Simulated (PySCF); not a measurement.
Isomers of C7H11FSi.

All values: B3LYP/def2-SVPD (PySCF) at PBE0-D3(BJ)/def2-SVP geometries, gas phase, one conformer each. Core orbitals are frozen in the response; Δα² is half the sum of the squared differences of the principal polarisabilities.

**Question.** Rank by polarisability anisotropy Δα, lowest first.
A. `[CH:1]#[C:2][CH2:3][C@@H:4]([CH3:5])[Si@@H:6]1[CH2:7][C@H:8]1[F:9]` with C2–C3–C4–C5 -65°, C3–C4–Si6–C7 -105°
B. `[CH:1]#[C:2][CH2:3][C@@H:4]([CH3:5])[Si@@H:6]1[CH2:7][C@@H:8]1[F:9]` with C2–C3–C4–C5 -67°, C3–C4–Si6–C7 121°
C. `[CH2:1]=[CH:2][Si@@H:3]1[CH2:4][CH:5]=[C:6]([CH2:7][F:8])[CH2:9]1` with C1–C2–Si3–C4 -127°, C5–C6–C7–F8 0°
D. `[CH:1]#[C:2][CH2:3][C@@H:4]([CH3:5])[Si@H:6]1[CH2:7][C@@H:8]1[F:9]` with C2–C3–C4–C5 177°, C3–C4–Si6–C7 94°
E. `[CH3:1][CH2:2][Si@H:3]1[CH:4]=[CH:5][CH:6]=[C:7]1[CH2:8][F:9]` with C1–C2–Si3–C4 71°, C6–C7–C8–F9 153°

**Answer.** A (3.10 Å³), B (4.36 Å³), D (4.81 Å³), E (6.08 Å³), C (6.81 Å³).

**Question.** Rank by HOMO–LUMO gap, lowest first.
A. `[CH3:1][CH:2]([CH3:3])[C:4]1=[CH:5][SiH2:6][C:7]([F:8])=[CH:9]1` with C1–C2–C4–C5 -118°
B. `[CH2:1]=[CH:2][C@@H:3]([F:4])[SiH:5]1[CH2:6][CH:7]=[CH:8][CH2:9]1` with C1–C2–C3–F4 -9°, C2–C3–Si5–C6 67°, C3–Si5–C6–C7 100°, Si5–C6–C7–C8 11°, C7–C8–C9–Si5 -10°, C3–Si5–C9–C8 -101°
C. `[CH2:1]=[CH:2][Si@@H:3]1[CH2:4][CH:5]=[C:6]([CH2:7][F:8])[CH2:9]1` with C1–C2–Si3–C4 -127°, C5–C6–C7–F8 0°
D. `[CH3:1][CH:2]([CH3:3])[C:4]1=[CH:5][SiH2:6][CH:7]=[C:8]1[F:9]` with C1–C2–C4–C5 17°
E. `[CH:1]#[C:2][CH2:3][C@@H:4]([CH3:5])[Si@H:6]1[CH2:7][C@@H:8]1[F:9]` with C2–C3–C4–C5 177°, C3–C4–Si6–C7 94°

**Answer.** A (4.71 eV), D (4.94 eV), C (6.02 eV), B (6.56 eV), E (6.68 eV).

All values together:

| SMILES | μ (D) | HOMO (eV) | LUMO (eV) | α (Å³) | Δα (Å³) | ΔSCF removal energy (eV) |
| --- | --- | --- | --- | --- | --- | --- |
| CC(C)C1=C[SiH2]C(F)=C1 | 1.97 | -6.35 | -1.63 | 16.29 | 6.75 | 8.34 |
| CC(C)C1=C[SiH2]C=C1F | 1.02 | -6.58 | -1.64 | 16.14 | 6.76 | 8.57 |
| CC[Si@H]1C=CC=C1CF | 1.40 | -6.44 | -1.77 | 16.24 | 6.08 | 8.42 |
| C=C[C@@H](F)[SiH]1CC=CC1 | 1.90 | -6.86 | -0.30 | 16.22 | 6.61 | 8.63 |
| C#CC[C@@H](C)[Si@H]1C[C@@H]1F | 2.64 | -6.56 | 0.12 | 16.22 | 4.81 | 8.67 |
| C#CC[C@@H](C)[Si@@H]1C[C@H]1F | 2.70 | -6.57 | 0.00 | 16.04 | 3.10 | 8.68 |
| C=C[Si@@H]1CC=C(CF)C1 | 1.88 | -6.77 | -0.75 | 16.37 | 6.81 | 8.84 |
| C#CC[C@@H](C)[Si@@H]1C[C@@H]1F | 1.65 | -6.61 | 0.07 | 16.12 | 4.36 | 8.68 |

Conformers: `[CH3:1][CH:2]([CH3:3])[C:4]1=[CH:5][SiH2:6][C:7]([F:8])=[CH:9]1` with C1–C2–C4–C5 -118°; `[CH3:1][CH:2]([CH3:3])[C:4]1=[CH:5][SiH2:6][CH:7]=[C:8]1[F:9]` with C1–C2–C4–C5 17°; `[CH3:1][CH2:2][Si@H:3]1[CH:4]=[CH:5][CH:6]=[C:7]1[CH2:8][F:9]` with C1–C2–Si3–C4 71°, C6–C7–C8–F9 153°; `[CH2:1]=[CH:2][C@@H:3]([F:4])[SiH:5]1[CH2:6][CH:7]=[CH:8][CH2:9]1` with C1–C2–C3–F4 -9°, C2–C3–Si5–C6 67°, C3–Si5–C6–C7 100°, Si5–C6–C7–C8 11°, C7–C8–C9–Si5 -10°, C3–Si5–C9–C8 -101°; `[CH:1]#[C:2][CH2:3][C@@H:4]([CH3:5])[Si@H:6]1[CH2:7][C@@H:8]1[F:9]` with C2–C3–C4–C5 177°, C3–C4–Si6–C7 94°; `[CH:1]#[C:2][CH2:3][C@@H:4]([CH3:5])[Si@@H:6]1[CH2:7][C@H:8]1[F:9]` with C2–C3–C4–C5 -65°, C3–C4–Si6–C7 -105°; `[CH2:1]=[CH:2][Si@@H:3]1[CH2:4][CH:5]=[C:6]([CH2:7][F:8])[CH2:9]1` with C1–C2–Si3–C4 -127°, C5–C6–C7–F8 0°; `[CH:1]#[C:2][CH2:3][C@@H:4]([CH3:5])[Si@@H:6]1[CH2:7][C@@H:8]1[F:9]` with C2–C3–C4–C5 -67°, C3–C4–Si6–C7 121°.

**Question.** By how much does the ΔSCF value exceed −ε(HOMO) over the species that have both?

**Answer.** By 1.77 to 2.12 eV, 2.01 eV on average, over 8 species.

Cost: 8 timed runs behind this (TDDFT B3LYP/def2-SVPD; inputs of 20 atoms) took 3 to 16 min of wall time each (median 7.9 min), on one thread of Arm Neoverse N1 or Arm Neoverse V1. The hosts were shared, so the times are rough.
